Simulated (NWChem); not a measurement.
Molecule: C₄H₆O; SMILES CC1=COC1

```xyz
11

C     -0.0009    -1.9568     0.0000
C     -0.0477    -0.4788     0.0000
C     -0.9622     0.5055     0.0000
O     -0.1169     1.5914     0.0000
C      0.9723     0.6336     0.0000
H      0.5236    -2.3527     0.8864
H      0.5236    -2.3527    -0.8864
H     -1.0172    -2.3774     0.0000
H     -2.0476     0.6350     0.0000
H      1.5922     0.7478    -0.9041
H      1.5922     0.7478     0.9041
```
Atoms are numbered in this order, from 1.

Computed with NWChem. Pople sets run with spherical d functions. Structure relaxed at the PBE0/def2-SVP level. Level M06-2X/6-31G*: energy and gradient on several grids; changes count from the extra-fine grid, which is no exact limit either.

Which is the coarsest grid (fine; medium; xcoarse; xfine; coarse) from which on the energy stays within 50 μHa and each gradient component within 100 μHa/bohr of xfine?

fine.
```json
[
 {"grid": "xcoarse", "size of the energy change (μHa)": "20000", "largest change of a gradient component (μHa/bohr)": "2000", "time, medium = 1 (rough)": "about 1"},
 {"grid": "coarse", "size of the energy change (μHa)": "100", "largest change of a gradient component (μHa/bohr)": "600", "time, medium = 1 (rough)": "about 1"},
 {"grid": "medium", "size of the energy change (μHa)": "40", "largest change of a gradient component (μHa/bohr)": "200", "time, medium = 1 (rough)": "about 1"},
 {"grid": "fine", "size of the energy change (μHa)": "< 10", "largest change of a gradient component (μHa/bohr)": "60", "time, medium = 1 (rough)": "about 1"},
 {"grid": "xfine", "size of the energy change (μHa)": "< 10", "largest change of a gradient component (μHa/bohr)": "< 30", "time, medium = 1 (rough)": "3"}
]
```
